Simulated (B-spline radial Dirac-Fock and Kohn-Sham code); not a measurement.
Rf⁷⁰⁺: scattering cross sections and density moments

System: rutherfordium as Rf⁷⁰⁺, [Ar] 3d10 4s2 4p4 (predicted ground configuration).

Input file task.json (cfg lists n, l and occupation; rrms is the nuclear radius in fm):

```json
{"items": [{
  "Z": 104,
  "q": 70,
  "cfg": [[1, 0, 2], [2, 0, 2], [2, 1, 6], [3, 0, 2], [3, 1, 6], [3, 2, 10], [4, 0, 2], [4, 1, 4]],
  "A": 267,
  "rrms": 5.9532,
  "do": ["scatter"],
  "s": [0.0, 0.05, 0.1, 0.15, 0.2, 0.25, 0.3, 0.35, 0.4, 0.45, 0.5, 0.6, 0.7, 0.8, 0.9, 1.0, 1.1, 1.2, 1.4, 1.6, 1.8, 2.0, 2.5, 3.0, 3.5, 4.0, 5.0, 6.0],
  "pz": [0, 0.1, 0.2, 0.3, 0.4, 0.5, 0.6, 0.8, 1.0, 1.2, 1.4, 1.6, 1.8, 2.0, 2.5, 3.0, 4.0, 5.0, 7.0, 10.0, 15.0, 20.0, 30.0, 40.0, 60.0, 100.0],
  "hv_scatter": [1000, 8047.8, 10000, 17479.3, 50000, 100000, 500000, 1000000]
}]}
```

Run with: `python xray_run.py task.json out`

Method: Dirac-Fock densities. Computed with a radial B-spline solver.

```
Sum of ⟨r⟩                          : 4.009 bohr
Sum of ⟨r²⟩                         : 0.7368 bohr²
Sum of ⟨1/r⟩                        : 824.01 per bohr
Langevin diamagnetic susceptibility : -0.584 × 10⁻⁶ cm³/mol
Lamb shielding (α²/3)Σ⟨1/r⟩         : 14630 ppm
```

Coherent scattering is the Thomson cross section weighted by f₀², without anomalous dispersion; incoherent scattering is Klein-Nishina weighted by S. The Lamb formula is the non-relativistic shielding expression. Electron correlation is left out. A dash stands where the photon energy is too low for the impulse approximation behind that column.

| hν (keV) | coherent (b) | incoherent (b) | incoherent per electron (b) |
| --- | --- | --- | --- |
| 1 | 768.2 | – | – |
| 8.0478 | 720.6 | – | – |
| 10 | 696.7 | – | – |
| 17.4793 | 585.1 | – | – |
| 50 | 238.4 | 7.171 | 0.211 |
| 100 | 91.12 | 9.940 | 0.292 |
| 500 | 6.128 | 8.978 | 0.264 |
| 1000 | 1.689 | 6.905 | 0.203 |

Incoherent scattering overtakes coherent scattering between 100 and 500 keV.
